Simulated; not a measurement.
Reaction (formal exchange of groups at the Si–O bond): `B[SiH]([SiH3])O[SiH3]` + CH₄ → `B[SiH](C)[SiH3]` + `O[SiH3]`

Program: an electronic-structure code. Geometries: PBE0-D4/def2-TZVP. ΔE: electronic, gas phase. CCSD(T)/CBS adds triple-zeta CCSD(T) − MP2 to the extrapolated MP2 energy (def2 sets, frozen cores). This one scheme is used for every species. Functionals use def2-TZVPP. B3LYP here is the variant with VWN-RPA as its local correlation; programs differ in this. One conformer a species, not always the lowest.

`B[SiH]([SiH3])O[SiH3]`:

```xyz
14

B     0.748   -2.137   -1.199
Si    0.588   -0.620    0.073
Si   -1.558   -0.825    1.038
O     0.775    0.864   -0.618
Si    0.642    2.469   -0.339
H     0.759   -2.008   -2.387
H     0.753   -3.248   -0.754
H     1.561   -0.762    1.198
H    -1.633   -2.094    1.811
H    -2.625   -0.836    0.000
H    -1.816    0.316    1.960
H     1.020    3.188   -1.580
H    -0.758    2.811    0.029
H     1.544    2.880    0.770
```

CH₄:

```xyz
5

C     0.000    0.000    0.000
H     1.085   -0.020   -0.093
H    -0.427    0.536   -0.847
H    -0.276    0.504    0.926
H    -0.382   -1.020    0.014
```

`B[SiH](C)[SiH3]`:

Z-matrix (Å, degrees):
```
Si
C 1 1.882
Si 1 2.360 2 109.4
B 1 1.986 2 116.9 3 -112.8
H 1 1.493 2 110.5 3 115.7
H 2 1.092 1 110.5 3 61.8
H 2 1.092 1 111.2 3 -58.5
H 2 1.092 1 110.7 3 -178.6
H 3 1.489 1 110.9 2 -63.3
H 3 1.490 1 109.6 2 55.8
H 3 1.487 1 111.4 2 175.9
H 4 1.196 1 120.8 2 -161.1
H 4 1.197 1 121.4 2 25.7
```

`O[SiH3]`:

Cartesian coordinates in Å:
```
O -0.455 -0.355 -1.144
Si 0.107 0.261 0.277
H -0.475 -1.307 -1.242
H -0.715 -0.189 1.434
H 0.023 1.733 0.143
H 1.516 -0.144 0.533
```

| level | ΔE (kJ/mol) | difference from CCSD(T)/CBS |
| --- | --- | --- |
| PBE-D4 | 93.3 | -11.8 |
| r2SCAN-D4 | 103.5 | -1.6 |
| PBE0-D4 | 97.4 | -7.7 |
| B3LYP-D4 | 111.9 | 6.8 |
| ωB97X-V | 105.3 | 0.2 |
| ωB97M-V | 103.4 | -1.7 |
| B2PLYP | 108.1 | 3.0 |
| PBE | 90.5 | -14.6 |
| r2SCAN | 102.5 | -2.6 |
| PBE0 | 94.6 | -10.5 |
| B3LYP | 107.5 | 2.4 |
| HF/def2-TZVPP | 124.3 | 19.2 |
| MP2/def2-TZVPP | 104.2 | -0.9 |
| SCS-MP2/def2-TZVPP | 109.0 | 3.9 |
| CCSD/def2-TZVPP | 107.0 | 1.9 |
| CCSD(T)/def2-TZVPP | 104.4 | -0.7 |
| HF/def2-QZVPP | 126.1 | 21.0 |
| MP2/def2-QZVPP | 105.2 | 0.1 |
| SCS-MP2/def2-QZVPP | 109.9 | 4.8 |
| HF/CBS(def2) | 126.4 | 21.3 |
| MP2/CBS(def2) | 104.9 | -0.2 |
| CCSD/CBS(def2) | 107.7 | 2.6 |
| CCSD(T)/CBS | 105.1 | 0 |

Largest T1 diagnostic among the species: 0.013.

From PBE to PBE0 (25 % exact exchange), in def2-TZVPP and without D4, ΔE moves by +4.1 kJ/mol. The D4 term adds +4.5 kJ/mol with B3LYP and +2.8 kJ/mol with PBE0; it sums over pairs of atoms, weighted by their polarisabilities, and B3LYP, whose exchange is more repulsive, gets the larger term. In def2-TZVPP, CCSD(T) changes the Hartree–Fock value by −20.0 kJ/mol (the triples alone add −2.6 kJ/mol) and MP2 changes it by −20.1 kJ/mol.

CCSD(T)/CBS has its own doubt, a few kJ/mol and more with outer-core shells, so smaller differences from it don't rank the levels.

Wall-clock times of runs on species here (5 to 14 atoms): PBE-D4/def2-TZVPP single point (4 runs), 0.3 to 4.1 s each; B3LYP-D4/def2-TZVPP single point (4 runs), 0.4 to 9.5 s each; r2SCAN-D4/def2-TZVPP single point (4 runs), 0.6 to 6 s each; wB97M-V/def2-TZVPP single point (4 runs), 0.9 to 15 s each; PBE0-D4/def2-TZVP vibrational analysis (3 runs), 1.7 s to 2.6 min each; CCSD(T)/def2-TZVPP single point (4 runs), 0.55 s to 11 min each. They ran on 2 to 4 threads of Arm Neoverse V1 or Intel Xeon Platinum 8375C (where recorded). Some hosts were shared with other jobs. The program was a development build.
